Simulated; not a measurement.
Ag, 47 electrons, occupied as [Kr] 4d10 5s1.

Calculated with a radial shooting solver on a logarithmic mesh with Libxc functionals: scalar-relativistic Kohn-Sham, exchange-only B88, spin-polarised, spherical densities, finite nucleus; open shells are filled with parallel spins first (spin-orbit coupling, left out, can overturn this in heavy ions); Fermi nuclear charge, rms radius 4.5454 fm.

Energy parts (eV):
| part | energy |
|---|---|
| total | -144605.293 |
| kinetic | 150285.504 |
| electron-nucleus | -349630.552 |
| Hartree | 58746.860 |
| exchange | -4007.104 |

Orbitals (lengths in bohr, moments of r in powers of bohr):
orbital  occ.  eigenvalue (eV)   <1/r>
1s up       1        -25332.59   49.43
1s down     1        -25332.57   49.43
2s up       1        -3729.074   11.23
2s down     1        -3729.088   11.23
2p up       3        -3345.219   10.85
2p down     3        -3345.226   10.85
3s up       1        -682.5619   3.943
3s down     1        -682.5561   3.943
3p up       3        -556.4909   3.757
3p down     3        -556.4863   3.757
3d up       5        -357.5414   3.530
3d down     5        -357.5453   3.530
4s up       1         -94.0174   1.514
4s down     1         -94.0599   1.514
4p up       3         -57.5358   1.358
4p down     3         -57.5587   1.359
4d up       5          -6.5750  0.9579
4d down     5          -6.3485  0.9736
5s up       1          -4.2742  0.3986
5s down     0          -3.1686  0.3996

The highest occupied level is 5s up at -4.274 eV. For comparison, the ionisation energy in NIST's Atomic Spectra Database is 7.576 eV (measured). In exact Kohn-Sham theory the highest level is minus the ionisation energy, but local and semilocal functionals leave it too shallow, through self-interaction and a potential that decays too fast; potentials with the right tail come closer. The density falls to 0.001 e/bohr^3 at r = 4.30 bohr. The spin density at the nucleus is 16.08 e/bohr^3 (1s 0.07, 2s 0.07, 3s -0.02, 4s -0.02, 5s 15.97).

Run on one thread of a shared host, so times are rough (Arm Neoverse N1): 0.34 s of CPU time, 0.34 s wall, 20 iterations on 2440 mesh points.
